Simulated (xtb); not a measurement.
xtb input:

```bash
xtb mol.xyz --gfn 1 --opt tight --chrg 0 --uhf 1
```
mol.xyz:
```
3

Sn    -0.22632255    -0.10713605    -0.18719715
O      1.25384322     0.49019374     1.01936476
H      1.28538196     1.43525240     1.20493941
```

Predict the final energy.

-7.67997 Eh (GFN1-xTB). This is the energy of a linear Sn–O–H doublet: GFN1-xTB straightens the bent starting structure (a B3LYP-D3(BJ)/def2-TZVP geometry), and the unpaired electron ends up shared equally between two degenerate π orbitals (occupation 0.5 each).
